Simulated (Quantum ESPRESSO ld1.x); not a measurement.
Input file for ld1.x (Quantum ESPRESSO 7.5):

```
 &input
    atom='Pa',
    iswitch=1,
    rel=1,
    lsd=1,
    dft='SLA-VWN',
    config='[Xe] 4f14 5d10',
    verbosity='high',
    prefix='ld1',
    max_out_wfc=37,
    file_charge='ld1.rho',
 /
```

Standard output:

```
     Program LD1 v.7.5 starts

     --------------------------- All-electron run ----------------------------

     scalar relativistic calculation

     atomic number is 91.00
     dft =SLA-VWN   lsd =1 sic =0 latt =0  beta=0.20 tr2=1.0E-14
     Exchange-correlation= SLA-VWN
                           (   1   2   0   0   0   0   0)
     mesh =2141 r(mesh) = 100.39782 a.u. xmin = -8.00 dx = 0.00800
     1 Ry =  13.60569312 eV, c = 137.03599908

     n l     nl                  e(Ry)          e(Ha)          e(eV)
     1 0     1S 1( 1.00)   -8318.220939647   -4159.110469824-113175.1614341
     2 0     2S 1( 1.00)   -1560.987491133    -780.493745567 -21238.3167732
     2 1     2P 1( 3.00)   -1303.853535931    -651.926767966 -17739.8310872
     3 0     3S 1( 1.00)    -403.675292823    -201.837646412  -5492.2821555
     3 1     3P 1( 3.00)    -332.136262051    -166.068131026  -4518.9440565
     4 0     4S 1( 1.00)    -112.999389231     -56.499694616  -1537.4350130
     4 1     4P 1( 3.00)     -89.609587568     -44.804793784  -1219.2005493
     3 2     3D 1( 5.00)    -269.134623424    -134.567311712  -3661.7630951
     5 0     5S 1( 1.00)     -36.050155879     -18.025077939   -490.4873579
     5 1     5P 1( 3.00)     -28.732117781     -14.366058890   -390.9203773
     4 2     4D 1( 5.00)     -65.773294493     -32.886647247   -894.8912606
     4 3     4F 1( 7.00)     -40.373732422     -20.186866211   -549.3126136
     5 2     5D 1( 5.00)     -20.862963097     -10.431481548   -283.8550735
     1 0     1S 2( 1.00)   -8318.220939647   -4159.110469824-113175.1614341
     2 0     2S 2( 1.00)   -1560.987491133    -780.493745567 -21238.3167732
     2 1     2P 2( 3.00)   -1303.853535931    -651.926767966 -17739.8310872
     3 0     3S 2( 1.00)    -403.675292823    -201.837646412  -5492.2821555
     3 1     3P 2( 3.00)    -332.136262051    -166.068131026  -4518.9440565
     4 0     4S 2( 1.00)    -112.999389231     -56.499694616  -1537.4350130
     4 1     4P 2( 3.00)     -89.609587568     -44.804793784  -1219.2005493
     3 2     3D 2( 5.00)    -269.134623424    -134.567311712  -3661.7630951
     5 0     5S 2( 1.00)     -36.050155879     -18.025077939   -490.4873579
     5 1     5P 2( 3.00)     -28.732117781     -14.366058890   -390.9203773
     4 2     4D 2( 5.00)     -65.773294493     -32.886647247   -894.8912606
     4 3     4F 2( 7.00)     -40.373732422     -20.186866211   -549.3126136
     5 2     5D 2( 5.00)     -20.862963097     -10.431481548   -283.8550735

     final scf error:  3.1E-15 reached in  28 iterations

     Etot =  -54298.106448 Ry,  -27149.053224 Ha, -738763.373489 eV
     Total magnetization:    0.00 Bohr mag.

     Ekin =   63644.237197 Ry,   31822.118599 Ha,  865923.960355 eV
     Encl = -136133.766408 Ry,  -68066.883204 Ha,-1852194.249424 eV
     Eh   =   19075.523409 Ry,    9537.761705 Ha,  259535.717667 eV
     Exc  =    -884.100647 Ry,    -442.050323 Ha,  -12028.802087 eV

     normalization and overlap integrals

     s(1S/1S) =  1.000000  <r> =   0.0139  <r2> =    0.0003  r(max) =   0.0083
     s(1S/2S) = -0.052714
     s(1S/3S) = -0.023054
     s(1S/4S) = -0.011701
     s(1S/5S) = -0.005897
     s(2S/2S) =  1.000000  <r> =   0.0582  <r2> =    0.0040  r(max) =   0.0491
     s(2S/3S) = -0.015158
     s(2S/4S) = -0.007314
     s(2S/5S) = -0.003642
     s(2P/2P) =  1.000000  <r> =   0.0541  <r2> =    0.0036  r(max) =   0.0418
     s(2P/3P) = -0.011455
     s(2P/4P) = -0.005268
     s(2P/5P) = -0.002526
     s(3S/3S) =  1.000000  <r> =   0.1503  <r2> =    0.0259  r(max) =   0.1388
     s(3S/4S) = -0.005428
     s(3S/5S) = -0.002597
     s(3P/3P) =  1.000000  <r> =   0.1543  <r2> =    0.0276  r(max) =   0.1410
     s(3P/4P) = -0.004463
     s(3P/5P) = -0.002056
     s(4S/4S) =  1.000000  <r> =   0.3258  <r2> =    0.1197  r(max) =   0.3089
     s(4S/5S) = -0.001895
     s(4P/4P) =  1.000000  <r> =   0.3506  <r2> =    0.1395  r(max) =   0.3293
     s(4P/5P) = -0.001534
     s(3D/3D) =  1.000000  <r> =   0.1403  <r2> =    0.0230  r(max) =   0.1155
     s(3D/4D) = -0.003284
     s(3D/5D) = -0.001369
     s(5S/5S) =  1.000000  <r> =   0.6761  <r2> =    0.5103  r(max) =   0.6448
     s(5P/5P) =  1.000000  <r> =   0.7561  <r2> =    0.6399  r(max) =   0.7154
     s(4D/4D) =  1.000000  <r> =   0.3639  <r2> =    0.1524  r(max) =   0.3346
     s(4D/5D) = -0.001138
     s(4F/4F) =  1.000000  <r> =   0.3611  <r2> =    0.1528  r(max) =   0.2897
     s(5D/5D) =  1.000000  <r> =   0.8684  <r2> =    0.8498  r(max) =   0.8002
     s(1S/1S) =  1.000000  <r> =   0.0139  <r2> =    0.0003  r(max) =   0.0083
     s(1S/2S) = -0.052714
     s(1S/3S) = -0.023054
     s(1S/4S) = -0.011701
     s(1S/5S) = -0.005897
     s(2S/2S) =  1.000000  <r> =   0.0582  <r2> =    0.0040  r(max) =   0.0491
     s(2S/3S) = -0.015158
     s(2S/4S) = -0.007314
     s(2S/5S) = -0.003642
     s(2P/2P) =  1.000000  <r> =   0.0541  <r2> =    0.0036  r(max) =   0.0418
     s(2P/3P) = -0.011455
     s(2P/4P) = -0.005268
     s(2P/5P) = -0.002526
     s(3S/3S) =  1.000000  <r> =   0.1503  <r2> =    0.0259  r(max) =   0.1388
     s(3S/4S) = -0.005428
     s(3S/5S) = -0.002597
     s(3P/3P) =  1.000000  <r> =   0.1543  <r2> =    0.0276  r(max) =   0.1410
     s(3P/4P) = -0.004463
     s(3P/5P) = -0.002056
     s(4S/4S) =  1.000000  <r> =   0.3258  <r2> =    0.1197  r(max) =   0.3089
     s(4S/5S) = -0.001895
     s(4P/4P) =  1.000000  <r> =   0.3506  <r2> =    0.1395  r(max) =   0.3293
     s(4P/5P) = -0.001534
     s(3D/3D) =  1.000000  <r> =   0.1403  <r2> =    0.0230  r(max) =   0.1155
     s(3D/4D) = -0.003284
     s(3D/5D) = -0.001369
     s(5S/5S) =  1.000000  <r> =   0.6761  <r2> =    0.5103  r(max) =   0.6448
     s(5P/5P) =  1.000000  <r> =   0.7561  <r2> =    0.6399  r(max) =   0.7154
     s(4D/4D) =  1.000000  <r> =   0.3639  <r2> =    0.1524  r(max) =   0.3346
     s(4D/5D) = -0.001138
     s(4F/4F) =  1.000000  <r> =   0.3611  <r2> =    0.1528  r(max) =   0.2897
     s(5D/5D) =  1.000000  <r> =   0.8684  <r2> =    0.8498  r(max) =   0.8002

     ------------------------ End of All-electron run ------------------------
```

Run on one thread of a shared host, so times are rough (Intel(R) Xeon(R) Processor @ 2.60GHz): 0.8 s of CPU time, 0.83 s wall, 28 iterations on 2141 mesh points.
